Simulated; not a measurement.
Input:

```yaml
crystal:
  periodic: [false, false, false]
  atoms:
    - { symbol: B, position_ang: [0.0, 0.0, 0.0] }
    - { symbol: F, position_ang: [0.0, 0.0, 1.67] }
    - { symbol: C, position_ang: [1.3856, 0.0, -0.8] }
    - { symbol: H, position_ang: [1.7152, -1.0462, -0.9702] }
    - { symbol: H, position_ang: [1.2491, 0.508, -1.7774] }
    - { symbol: H, position_ang: [2.1552, 0.5381, -0.2082] }
    - { symbol: H, position_ang: [-1.0305, 0.0, -0.595] }
    - { symbol: "N", position_ang: [0.0829, 1.7537, 0.5833] }
    - { symbol: H, position_ang: [0.4765, 1.9752, 1.5423] }
    - { symbol: H, position_ang: [-0.2631, 2.537, -0.0414] }
    - { symbol: H, position_ang: [0.0507, 1.0726, 1.5337] }
basis:
  gaussian: { orbitals: "6-31G*" }
hamiltonian:
  xc: lda
relax:
  f_tol: 0.15
  max_steps: 25
  restrain:
    - { distance: [0, 7], at: 2.75, k: 30.0 }
    - { distance: [10, 1], at: 2.12, k: 30.0 }
    - { distance: [0, 1], at: 1.32, k: 30.0 }
    - { distance: [10, 7], at: 1.06, k: 30.0 }
```

Command:

```bash
$ dft run input.yaml --threads 1 --pin off --max-ram 2048MiB --backend cpu --events-out ev --progress --plain --runs-dir out
```

Hardware: 1 thread of Arm Neoverse V1, with other jobs on the host.

Q: Roughly how long does this run take, and how much memory?

A: 32 s, with a peak of 0.15 GiB, for 17 ionic steps.
